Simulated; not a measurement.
Species: Nb I. Configuration: [Kr] 4d5 (not the ground configuration). Method: Dirac Kohn-Sham, revPBE, spin-unpolarised, spherical densities, finite nucleus; open shells are shared between the two j in proportion to 2j + 1; Fermi nuclear charge, rms radius 4.324 fm; computed with a radial shooting solver on a logarithmic mesh with Libxc functionals.

X-ray form factor f0, the Fourier transform of the density (f0(0) = 41):

sin(theta)/lambda (1/angstrom),f0 (electrons)
0.05,40.010
0.1,37.718
0.15,35.035
0.2,32.380
0.25,29.912
0.3,27.696
0.4,24.064
0.5,21.325
0.6,19.147
0.8,15.531
1,12.434
1.25,9.455
1.5,7.537
2,5.689

Cost: the run behind this took 0.16 s (wall time) on one thread (processor not recorded).
